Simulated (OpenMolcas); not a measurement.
# Levels of At+ by method

| Quantity | Value |
| --- | --- |
| Program | OpenMolcas |
| Basis | ANO-R2 [8s7p5d3f1g] |
| Scalar Hamiltonian | X2C, finite nucleus |
| Active space | 4 electrons in 3 orbitals (6p) |
| State averaging | 2S+1 = 3 even, 3 roots; 2S+1 = 1 even, 6 roots |
| Spin-orbit coupling | state interaction with AMFI integrals over the reference wave functions, term energies averaged over their components |

Methods on the same reference wave functions:
A. CASSCF
B. SS-CASPT2, IPEA 0.25 Eh, imaginary shift 0.1 Eh (closed shells correlated: 5d 6s)
C. XMS-CASPT2, IPEA 0.25 Eh, imaginary shift 0.1 Eh (closed shells correlated: 5d 6s)

Energies in cm-1 above 6s2 6p4 3P2.

```tsv
Level	A	B	C
6s2 6p4 3P2	0.0	0.0	0.0
6s2 6p4 3P0 [58 %]	10959	9790	9680
6s2 6p4 3P1	20115	20380	20430
6s2 6p4 1D2	27940	27040	26900
6s2 6p4 1S0 [58 %]	55131	53230	53050
```

Between B and C the level of the table that moves most is 6s2 6p4 1S0 [58 %], by 180 cm-1 (lowest in C, highest in B). Moves below CASPT2's spread within the term are not significant.

From A to B the spin-free energies of the other terms of 6s2 6p4 shown, above 3P, scale by a factor of 0.86.

The lowest spin-free term lies below A's lowest term by 0.529 hartree in B, 0.532 hartree in C.

CASPT2 does not keep the components of a term degenerate, so their means are used; among the terms shown or strongly mixed into the levels shown the widest spread is 1200 cm-1 (6s2 6p4 1D, C). Spin-orbit splittings of 6p shells tend to come out small when the coupling is added on scalar orbitals. With the s shell closed, the reference lacks s² → p² mixing. Only configurations of the active space appear.

A share in square brackets marks a mixed level and gives the weight of the term that names it, the lowest over the columns.

Run times: 3 timed runs behind this took 1.4 to 5.6 s of wall time each, on one thread (processor not recorded).
